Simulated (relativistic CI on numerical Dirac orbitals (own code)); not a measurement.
# Forbidden transitions in Es65+

Computed by Dirac-Coulomb-Breit CI, KLI orbitals optimised for each configuration, model QED, unscaled Slater integrals (own radial code, finite nucleus).

Configuration list (outside the closed core [Ar] 3d10): 4s2.4p4, 4s2.4p3.4d, 4s.4p5, 4p6, 4s2.4p3.4f, 4s.4p4.4d, 4s.4p4.4f, 4s2.4p2.4d.4f, 4s.4p3.4d2, 4p5.4d, 4p5.4f, 4s.4p3.4f2, 4p4.4d.4f, 4s2.4p3.5s, 4s2.4p2.4f.5s, 4s2.4p3.5p, 4s.4p3.4d.5s, 4p5.5s, 4s2.4p3.5d, 4s.4p4.5s, 4s2.4p3.5f, 4s2.4p3.5g, 4s.4p4.5p, 4p4.4f.5s, 4s.4p4.5d, 4s2.4p3.6s, 4s.4p4.5f, 4s2.4p2.4d2, 4s2.4p.4d3, 4s2.4p.4d2.4f, 4s.4p2.4d3, 4s.4p2.4d2.4f, 4s2.4p.4d2.5s, 4s2.4p2.4f2, 4s2.4p.4d.4f2, 4s2.4p.4f3, 4s.4p2.4d.4f2, 4s.4p2.4f3, 4s2.4p.4f2.5s, 4s2.4p2.5s2, 4s2.4p.4d.5s2, 4s2.4p.4f.5s2, 4s.4p2.4d.5s2, 4s.4p2.4f.5s2. Double excitations out of closed p, d and f shells are left out; levels of such configurations are missing from the list, as are those of other unlisted configurations, and high levels can miss mixing partners. These lack a partner that the ground configuration has and come out too high: 4s2.4p3.5p, 4s2.4p3.5d, 4s.4p4.5s, 4s2.4p3.5f, 4s2.4p3.5g.

| λ vac (nm) | Lower | Upper | Type | A (s⁻¹) | E lower (Ry) | E upper (Ry) |
| --- | --- | --- | --- | --- | --- | --- |
| 1.4114 | 4s2.4p3.4d 3F°_4 [7] | 4s.4p3.4d2 3H°_6 [198] | E2 | 1.69e+09 | 24.9163 | 89.4827 |
| 2.6026 | 4s2.4p3.4d 3F°_4 [7] | 4s2.4p3.4d 1F°_3 [49] | M1 | 3.63e+08 | 24.9163 | 59.9304 |
| 2.6442 | 4s2.4p4 3P_1 [11] | 4s2.4p4 3P_0 [72] | M1 | 1.72e+09 | 33.6122 | 68.0752 |
| 2.6742 | 4s2.4p4 3P_2 [1] | 4s2.4p4 1D_2 [12] | E2 | 1.27e+08 | 0.0000 | 34.0759 |
| 2.6742 | 4s2.4p4 3P_2 [1] | 4s2.4p4 1D_2 [12] | M1 | 4.19e+08 | 0.0000 | 34.0759 |
| 2.6873 | 4s2.4p3.4d 3D°_2 [3] | 4s2.4p3.4d 3G°_4 [33] | E2 | 3.69e+07 | 18.0699 | 51.9805 |
| 2.7008 | 4s2.4p3.4d 3F°_4 [7] | 4s2.4p3.4d 3G°_5 [45] | E2 | 7.77e+07 | 24.9163 | 58.6564 |
| 2.7008 | 4s2.4p3.4d 3F°_4 [7] | 4s2.4p3.4d 3G°_5 [45] | M1 | 1.36e+08 | 24.9163 | 58.6564 |
| 2.7111 | 4s2.4p4 3P_2 [1] | 4s2.4p4 3P_1 [11] | E2 | 8.85e+07 | 0.0000 | 33.6122 |
| 2.7111 | 4s2.4p4 3P_2 [1] | 4s2.4p4 3P_1 [11] | M1 | 6.92e+08 | 0.0000 | 33.6122 |
| 2.7145 | 4s2.4p3.4d 3F°_4 [7] | 4s2.4p3.4d 3F°_4 [44] | E2 | 5.11e+07 | 24.9163 | 58.4872 |
| 2.7145 | 4s2.4p3.4d 3F°_4 [7] | 4s2.4p3.4d 3F°_4 [44] | M1 | 9.78e+07 | 24.9163 | 58.4872 |
| 2.7253 | 4s2.4p3.4d 3F°_3 [6] | 4s2.4p3.4d 3G°_4 [33] | E2 | 8.35e+07 | 18.5431 | 51.9805 |
| 2.7253 | 4s2.4p3.4d 3F°_3 [6] | 4s2.4p3.4d 3G°_4 [33] | M1 | 1.32e+08 | 18.5431 | 51.9805 |
| 2.7586 | 4s2.4p3.4d 3D°_2 [8] | 4s2.4p3.4d 3F°_4 [44] | E2 | 5.16e+07 | 25.4532 | 58.4872 |
| 2.7676 | 4s2.4p3.4d 3F°_4 [7] | 4s2.4p3.4d 5D°_4 [43] | M1 | 5.34e+08 | 24.9163 | 57.8430 |
| 2.7951 | 4s2.4p4 1S_0 [2] | 4s2.4p4 3P_1 [11] | M1 | 2.58e+08 | 1.0096 | 33.6122 |
| 2.8144 | 4s2.4p3.4d 3D°_2 [8] | 4s2.4p3.4d 3D°_3 [42] | M1 | 3.86e+08 | 25.4532 | 57.8320 |
| 2.8580 | 4s2.4p3.4d 3D°_3 [9] | 4s2.4p3.4d 3F°_4 [44] | M1 | 5.50e+07 | 26.6019 | 58.4872 |
| 2.9169 | 4s2.4p3.4d 3D°_3 [9] | 4s2.4p3.4d 5D°_4 [43] | M1 | 2.38e+08 | 26.6019 | 57.8430 |

Terms are leading LS components. Brackets give the number of a level in order of energy, since labels repeat. The list gives strong lines, with weight on those to low levels, among the lowest 400 of 11239 levels, so that lines to higher ones, which can be the strongest, are missing. Levels whose partners in the same complex of configurations lie outside the list can be far off, and so can their lines. Rates are taken at the computed energies, electric ones in the length gauge.

At this charge energies of transitions that change n are usually good to better than 1 %, and those within a shell (Δn = 0) to a few per cent.

LS names give the leading component of a level, which can be under half, so a name can repeat, a term be missing and a line seem to break the LS rules.

Time and hardware: the calculation behind this took 29 s of wall time on one thread of Arm Neoverse V1. The host was shared with other jobs, which can slow a run.
